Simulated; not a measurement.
The livermorium ion Lv27+, configuration [Xe] 4f14 5d(3/2: 4, 5/2: 5) 5f(5/2: 6, 7/2: 4) 6s2 (not the ground configuration). Method: Dirac Kohn-Sham, relativistic LDA (MacDonald-Vosko exchange, VWN5 correlation), spin-unpolarised, spherical densities, finite nucleus; Fermi nuclear charge, rms radius 6.12 fm (estimated from 0.836 A^(1/3) + 0.57 fm); computed with a radial shooting solver on a logarithmic mesh with Libxc functionals.

Unscreened Slater integrals over Kohn-Sham orbitals (hartree). Large and small components are both included.

| integral | value |
|---|---|
| F0(5f7/2,5f7/2) | 1.5375 |
| F2(5f7/2,5f7/2) | 0.79751 |
| F4(5f7/2,5f7/2) | 0.54217 |
| F6(5f7/2,5f7/2) | 0.40808 |
| F0(5f7/2,5f5/2) | 1.5502 |
| F2(5f7/2,5f5/2) | 0.80298 |
| F4(5f7/2,5f5/2) | 0.54562 |
| G2(5f7/2,5f5/2) | 0.79945 |
| G4(5f7/2,5f5/2) | 0.54359 |
| G6(5f7/2,5f5/2) | 0.40913 |
| F0(5f7/2,6s1/2) | 1.2995 |
| G3(5f7/2,6s1/2) | 0.30786 |
| F0(5f7/2,5d5/2) | 1.5926 |
| F2(5f7/2,5d5/2) | 0.82608 |
| F4(5f7/2,5d5/2) | 0.56310 |
| G1(5f7/2,5d5/2) | 1.0227 |
| G3(5f7/2,5d5/2) | 0.65668 |
| G5(5f7/2,5d5/2) | 0.47939 |
| F0(5f5/2,5f5/2) | 1.5634 |
| F2(5f5/2,5f5/2) | 0.80926 |
| F4(5f5/2,5f5/2) | 0.54986 |
| F0(5f5/2,6s1/2) | 1.3059 |
| G3(5f5/2,6s1/2) | 0.29607 |
| F0(5f5/2,5d5/2) | 1.6069 |
| F2(5f5/2,5d5/2) | 0.83396 |
| F4(5f5/2,5d5/2) | 0.56866 |
| G1(5f5/2,5d5/2) | 1.0277 |
| G3(5f5/2,5d5/2) | 0.66122 |
| G5(5f5/2,5d5/2) | 0.48296 |
| F0(6s1/2,6s1/2) | 1.1741 |
| F0(6s1/2,5d5/2) | 1.3289 |
| G2(6s1/2,5d5/2) | 0.27388 |
| F0(5d5/2,5d5/2) | 1.6574 |
| F2(5d5/2,5d5/2) | 0.87372 |
| F4(5d5/2,5d5/2) | 0.60312 |

Timing: the run behind this took 0.23 s (wall time) on one thread (processor not recorded).
